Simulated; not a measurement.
Question: The mean radii <r> (bohr) of the occupied orbitals of an atom or ion are listed with their occupations. Method: scalar-relativistic Kohn-Sham, r2SCAN, spin-polarised, spherical densities, finite nucleus; meta-GGA in the generalised Kohn-Sham scheme; Fermi nuclear charge, rms radius of each element as measured or else 0.836 A^(1/3) + 0.57 fm; computed with a radial shooting solver on a logarithmic mesh with Libxc functionals.

| orbital | occ. | <r> |
|---|---|---|
| 1s up | 1 | 0.01260 |
| 1s down | 1 | 0.01260 |
| 2s up | 1 | 0.05282 |
| 2s down | 1 | 0.05282 |
| 2p up | 3 | 0.04997 |
| 2p down | 3 | 0.04998 |
| 3s up | 1 | 0.1362 |
| 3s down | 1 | 0.1362 |
| 3p up | 3 | 0.1416 |
| 3p down | 3 | 0.1416 |
| 3d up | 5 | 0.1292 |
| 3d down | 5 | 0.1292 |
| 4s up | 1 | 0.2915 |
| 4s down | 1 | 0.2916 |
| 4p up | 3 | 0.3148 |
| 4p down | 3 | 0.3147 |
| 4d up | 5 | 0.3235 |
| 4d down | 5 | 0.3232 |
| 4f up | 7 | 0.3107 |
| 4f down | 7 | 0.3103 |
| 5s up | 1 | 0.5587 |
| 5s down | 1 | 0.5568 |
| 5p up | 2 | 0.6061 |

Name the element and its charge. Open shells, if any, are filled with parallel spins first.

Answer: Z = 97, berkelium, charge +33: Bk33+ in [Kr] 4d10 4f14 5s2 5p2. The 1s radius gives Z: for a bare nucleus <r> = (2 gamma + 1)/(2Z) with gamma = sqrt(1 - (Z/c)^2), 0.01244 bohr for Z = 97, and screening makes it slightly larger (0.01260 here). The occupations add up to 64, and the charge is Z minus that.

Cost: the calculation behind this took 0.27 s of wall time on one thread (processor not recorded).
